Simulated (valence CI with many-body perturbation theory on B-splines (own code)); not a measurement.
Values are calculated unless marked as measured or tabulated.
# Ac XIX: magnetic and hyperfine properties of the levels

Method: relativistic CI+MBPT: three valence electrons over a frozen Dirac-Fock core [Xe] 4f14, radial functions for each j: 9 s, 9 p, 10 d, 8 f, 5 g, 3 h, 1 i, with the one-electron correlation potential Σ1, the two-electron term Σ2, the three-electron term Σ3, Breit, model QED; selected CI, second order for the rest (own B-spline code, finite nucleus).

No measured spectrum was set against this ion. As an estimate, terms of the open shell hold to 2 to 4 % of their energy, and close levels can change places. The list stops below the first excitations out of the core. Only levels of the ground parity were solved; by the run's estimate the other parity begins above the list, which can be wrong where configurations are misplaced.

A/g_I is the dipole constant over the nuclear g factor μ/I (μ in nuclear magnetons, uniformly magnetised nucleus), B/Q the quadrupole constant per barn. Both hold the static response of the core; the bare values leave it out. Large factors of s and p1/2 electrons are usually good to 5 to 10 %; those of open d and f shells near neutrality can be off by tens of per cent, and small factors of p3/2, d and f electrons come from cancelling terms and can be off by a factor of two or in sign, in half-filled shells by more. B is blank for J = 1/2, where it vanishes, and for nearly pure S terms. Energies count from the lowest level.

Levels are named by their leading jj configuration (3d3/2^4 stands for four electrons in 3d with j = 3/2), which in mixed levels can hold well under half, so a name can repeat and another be missing. Letters in brackets count levels of one name in rising energy.

| Level | E (cm⁻¹) | g | A/g_I (MHz) | A/g_I bare | B/Q (MHz/b) | B/Q bare |
| --- | --- | --- | --- | --- | --- | --- |
| (5d3/2^3) J=3/2 | 0.0 | 0.669 | 10800 | 9580 | -6450 | -5860 |
| (5d3/2^2 5d5/2) J=5/2 [a] | 51048 | 1.052 | 5070 | 5370 | -3590 | -3310 |
| (5d3/2^2 5d5/2) J=3/2 | 61350 | 1.225 | 3160 | 4250 | -1710 | -1540 |
| (5d3/2^2 5d5/2) J=7/2 | 66520 | 1.069 | 5280 | 5720 | 1750 | 1450 |
| (5d3/2^2 5d5/2) J=9/2 | 68579 | 1.061 | 5580 | 6020 | 6880 | 5990 |
| (5d3/2^2 5d5/2) J=1/2 | 69198 | 1.887 | -7970 | -4580 |  |  |
| (5d3/2^2 5d5/2) J=5/2 [b] | 100670 | 1.342 | 1490 | 3040 | 9810 | 8690 |
| (5d3/2 5d5/2^2) J=7/2 [a] | 117740 | 1.093 | 4110 | 4490 | -167 | -160 |
| (5d3/2 5d5/2^2) J=9/2 | 124210 | 1.141 | 3880 | 4540 | 2070 | 1730 |
| (5d3/2 5d5/2^2) J=3/2 [a] | 131470 | 1.141 | 4310 | 5050 | -6760 | -6050 |
| (5d3/2 5d5/2^2) J=1/2 | 135670 | 1.447 | -3260 | -1870 |  |  |
| (5d3/2 5d5/2^2) J=11/2 | 139870 | 1.090 | 4690 | 5160 | 14400 | 12900 |
| (5d3/2 5d5/2^2) J=5/2 [a] | 140410 | 1.216 | 1220 | 1900 | 9600 | 8620 |
| (5d3/2 5d5/2^2) J=5/2 [b] | 150330 | 1.108 | 4850 | 5450 | -3270 | -2950 |
| (5d3/2 5d5/2^2) J=7/2 [b] | 153500 | 1.104 | 4720 | 5280 | 3150 | 2900 |
| (5d3/2 5d5/2^2) J=3/2 [b] | 179870 | 0.988 | 7430 | 7710 | 7430 | 6680 |
| (5d5/2^3) J=9/2 | 189770 | 1.148 | 3160 | 3730 | 1630 | 1500 |
| (5d5/2^3) J=3/2 | 212650 | 1.036 | 4660 | 4790 | 2360 | 2140 |
| (5d5/2^3) J=5/2 | 228440 | 1.162 | 3080 | 3740 | 1610 | 1480 |

Q: Take the isotope of mass number 227, with I = 3/2, μ = 1.1 μN and Q = 1.74 b. What is the hyperfine structure of (5d3/2^2 5d5/2) J=5/2 [a]?

A: From the table A = 3720 MHz, B = -6250 MHz. Shifts from the centre of gravity in MHz: F = 1: -23900, F = 2: -11500, F = 3: 2510, F = 4: 12400.

Cost: the run behind this needed 71 s on one thread of Arm Neoverse V2. The host was shared with other jobs, which can slow a run.
